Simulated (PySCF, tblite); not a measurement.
Isomers of C7H5N2O (doublet state), one GFN2-xTB conformer each. Single-point energies are computed at B3LYP/pcH-1 (PySCF, gas phase, no added dispersion term), electronic only. GFN2-xTB treats the open shell by occupation alone, and not every SCF solution was tested for stability.

```csv
SMILES,GFN2-xTB relative energy (kcal/mol)
[CH2]C(=O)NC(=C)C#CC#N,12.3
N#C[C@@]12CC[CH][C@]1(C#N)O2,0.0
```

Conformers: `[CH2:1][C:2](=[O:3])[NH:4][C:5](=[CH2:6])[C:7]#[C:8][C:9]#[N:10]` (doublet state) with H–C1–C2–O3 180° and 0°, C1–C2–N4–C5 180°, C2–N4–C5–C6 180°; `[N:1]#[C:2][C@@:3]12[CH2:4][CH2:5][CH:6][C@:7]1([C:8]#[N:9])[O:10]2` (doublet state) with C2–C3–C4–C5 155°, C3–C4–C5–C6 -18°, C4–C5–C6–C7 21°, C5–C6–C7–C8 -161°.

**Question.** What does B3LYP/pcH-1 give for the same structures?

**Answer.** 
| SMILES | B3LYP/pcH-1 E (Eh) | B3LYP/pcH-1 (kcal/mol) | GFN2-xTB (kcal/mol) | point group |
| --- | --- | --- | --- | --- |
| [CH2]C(=O)NC(=C)C#CC#N | -454.36138 | 0.0 | 12.3 | Cs |
| N#C[C@@]12CC[CH][C@]1(C#N)O2 | -454.35894 | 1.5 | 0.0 | – |

GFN2-xTB puts N#C[C@@]12CC[CH][C@]1(C#N)O2 lowest instead. As drawn, the lower has an N–H bond, which the higher lacks; the higher has a three-membered ring, which the lower lacks. Neighbours under 5.0 kcal/mol apart ([CH2]C(=O)NC(=C)C#CC#N and N#C[C@@]12CC[CH][C@]1(C#N)O2) can change places with a better method, another conformer or zero-point energy.

**Question.** What happens when harmonic zero-point energies from GFN2-xTB frequencies are added?

**Answer.** 
```tsv
SMILES	ZPE (kcal/mol)	electronic (kcal/mol)	with ZPE (kcal/mol)
[CH2]C(=O)NC(=C)C#CC#N	61.6	0.0	0.0
N#C[C@@]12CC[CH][C@]1(C#N)O2	63.9	1.5	3.9
```

The zero-point energies span 2.3 kcal/mol. The order is unchanged.

Wall-clock times with 15 atoms in the input: PySCF (2 runs), 98 s to 2.1 min each. They ran on one thread of Arm Neoverse V1 or Arm Neoverse V2. The hosts were shared with other jobs.
